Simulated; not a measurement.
Lr+, 102 electrons, occupied as [Rn] 5f14 7s1.75 6d0.25 (fractional occupations, a model configuration). Calculated with a radial shooting solver on a logarithmic mesh with Libxc functionals: non-relativistic Kohn-Sham, Wu-Cohen GGA, spin-polarised, spherical densities, point nucleus; open shells are filled with parallel spins first (spin-orbit coupling, left out, can overturn this in heavy ions); relativity is left out, which matters for an element this heavy.

X-ray form factor f0, the Fourier transform of the density (f0(0) = 102):

sin(theta)/lambda (1/angstrom)  f0 (electrons)
0.05                                   100.615
0.1                                     97.163
0.15                                    92.790
0.2                                     88.074
0.25                                    83.221
0.3                                     78.405
0.4                                     69.510
0.5                                     61.996
0.6                                     55.738
0.8                                     46.074
1                                       39.230
1.25                                    33.084
1.5                                     28.147
2                                       20.138

Time and hardware: the run behind this took 0.42 s (wall time) on one thread of Arm Neoverse N1. The host was shared with other jobs, which can slow a run.
